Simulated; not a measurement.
The antimony ion Sb2+, configuration [Kr] 4d9 5s2 5p2 (not the ground configuration). Method: scalar-relativistic Kohn-Sham, LDA (Slater exchange, Perdew-Wang correlation), spin-unpolarised, spherical densities, point nucleus; computed with a radial shooting solver on a logarithmic mesh with Libxc functionals.

Unscreened Slater integrals over Kohn-Sham orbitals (cm^-1). Empty in this configuration: 6s.

F0(5p,5p): 83234
F2(5p,5p): 45052
F0(5p,5s): 89575
G1(5p,5s): 59362
F0(5p,4d): 103790
F2(5p,4d): 29426
G1(5p,4d): 9714.5
G3(5p,4d): 8885.6
F0(5p,4p): 105680
F2(5p,4p): 24796
G0(5p,4p): 4882.2
G2(5p,4p): 6252.6
F0(5p,6s): 52454
G1(5p,6s): 5732.4
F0(5s,5s): 98187
F0(5s,4d): 119590
G2(5s,4d): 15868
F0(5s,4p): 122370
G1(5s,4p): 8717.8
F0(5s,6s): 53839
G0(5s,6s): 3240.8
F0(4d,4d): 197930
F2(4d,4d): 99856
F4(4d,4d): 66056
F0(4d,4p): 213500
F2(4d,4p): 107900
G1(4d,4p): 137190
G3(4d,4p): 84730
F0(4d,6s): 57742
G2(4d,6s): 2506.1
F0(4p,4p): 233360
F2(4p,4p): 122340
F0(4p,6s): 58318
G1(4p,6s): 1659.9
F0(6s,6s): 43372

Derived for the open shells (J is the average intra-shell exchange parameter used in DFT+U). 4d: Racah B = F2/49 - 5 F4/441 = 1289 cm^-1, C = 35 F4/441 = 5243 cm^-1, C/B = 4.07, F4/F2 = 0.662, J = (F2 + F4)/14 = 11850 cm^-1. 5p: J = F2/5 = 9010 cm^-1.

Run time: the run behind this took 0.12 s of wall time on one thread (processor not recorded).
